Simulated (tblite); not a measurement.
Compound: C₄H₅FNP.
SMILES with atom numbers: `[CH3:1][c:2]1[cH:3][nH:4][c:5]([F:6])[p:7]1` (hydrogens: H8, H9, H10 on C1; H11 on C3; H12 on N4)

Computed with GFN2-xTB (tblite), gas phase: L-BFGS steps from a force-field or distance-geometry start until the largest atomic force falls under 0.01 eV/Å.

Step 9: E = -578.8418 eV
```
atom  x, y, z in Å  |  force x, y, z in eV/Å
C1     -1.9950    0.2738   -0.0160    0.018   0.022  -0.006
C2     -0.5033    0.2167   -0.0673    0.014  -0.009  -0.001
C3      0.2673   -0.8371    0.3193   -0.009  -0.009   0.017
N4      1.6028   -0.6124    0.1677   -0.014  -0.021  -0.004
C5      1.8573    0.6119   -0.3392    0.037  -0.027   0.020
F6      3.1509    0.9186   -0.5223    0.011   0.011  -0.007
P7      0.4750    1.5786   -0.6616    0.061   0.008  -0.010
H8     -2.3104    1.1055    0.6118   -0.044  -0.022   0.040
H9     -2.4150   -0.6495    0.3779    0.042   0.017  -0.015
H10    -2.3941    0.4524   -1.0133   -0.039  -0.049  -0.004
H11    -0.0606   -1.7810    0.7157   -0.043   0.018  -0.007
H12     2.3263   -1.2780    0.4012   -0.034   0.062  -0.024
```

Step 10: E = -578.8424 eV
```
atom  x, y, z in Å  |  force x, y, z in eV/Å
C1     -1.9946    0.2743   -0.0161    0.012   0.011  -0.002
C2     -0.5025    0.2178   -0.0679    0.004  -0.007   0.005
C3      0.2663   -0.8372    0.3199   -0.001   0.007   0.003
N4      1.6020   -0.6119    0.1670   -0.043  -0.022   0.003
C5      1.8580    0.6123   -0.3392    0.009  -0.042   0.024
F6      3.1514    0.9165   -0.5214    0.043   0.021  -0.012
P7      0.4774    1.5800   -0.6625    0.023  -0.010   0.000
H8     -2.3116    1.1047    0.6137   -0.036  -0.032   0.017
H9     -2.4129   -0.6504    0.3780    0.048   0.030  -0.019
H10    -2.3948    0.4504   -1.0138   -0.032  -0.038   0.015
H11    -0.0635   -1.7820    0.7162   -0.021   0.058  -0.023
H12     2.3261   -1.2753    0.4001   -0.007   0.024  -0.011
```

Step 11: E = -578.8429 eV
```
atom  x, y, z in Å  |  force x, y, z in eV/Å
C1     -1.9940    0.2750   -0.0162    0.003   0.002   0.000
C2     -0.5017    0.2189   -0.0685   -0.006   0.012   0.003
C3      0.2653   -0.8371    0.3205   -0.010   0.025  -0.011
N4      1.6005   -0.6115    0.1664   -0.018  -0.040   0.015
C5      1.8588    0.6119   -0.3388   -0.003  -0.023   0.013
F6      3.1524    0.9149   -0.5209    0.048   0.015  -0.010
P7      0.4800    1.5809   -0.6631   -0.010  -0.017   0.005
H8     -2.3133    1.1034    0.6156   -0.026  -0.033  -0.003
H9     -2.4102   -0.6506    0.3777    0.047   0.023  -0.014
H10    -2.3960    0.4479   -1.0140   -0.025  -0.022   0.025
H11    -0.0666   -1.7817    0.7162   -0.009   0.069  -0.026
H12     2.3259   -1.2726    0.3990    0.009  -0.010   0.002
```

**Question.** Estimate the geometry and energy of step 12. (The exact step hangs on the optimiser's Hessian estimate; all steps are aligned on step 11, rigid shifts and turns removed.)

**Answer.** E = -578.8433 eV, largest force 0.059 eV/Å
```
atom  x, y, z in Å  |  force x, y, z in eV/Å
C1     -1.9933    0.2756   -0.0163   -0.006  -0.005   0.001
C2     -0.5013    0.2202   -0.0689   -0.011   0.031  -0.002
C3      0.2642   -0.8364    0.3208   -0.007   0.033  -0.020
N4      1.5990   -0.6118    0.1661    0.005  -0.020   0.011
C5      1.8597    0.6113   -0.3383   -0.005  -0.008   0.003
F6      3.1540    0.9133   -0.5203    0.031   0.004  -0.005
P7      0.4820    1.5813   -0.6635   -0.022  -0.012   0.006
H8     -2.3152    1.1016    0.6173   -0.019  -0.024  -0.013
H9     -2.4068   -0.6507    0.3773    0.037   0.001  -0.002
H10    -2.3975    0.4453   -1.0137   -0.019  -0.006   0.023
H11    -0.0695   -1.7801    0.7156   -0.008   0.055  -0.019
H12     2.3259   -1.2703    0.3979    0.025  -0.049   0.017
```

The energy changes by -0.0004 eV. The first-order estimate −F·Δx gives -0.0006 eV and the mean of the old and new forces, exact on a quadratic surface, -0.0004 eV. The step makes an angle of 57° with the force vector and moves no atom by more than 0.003 Å.
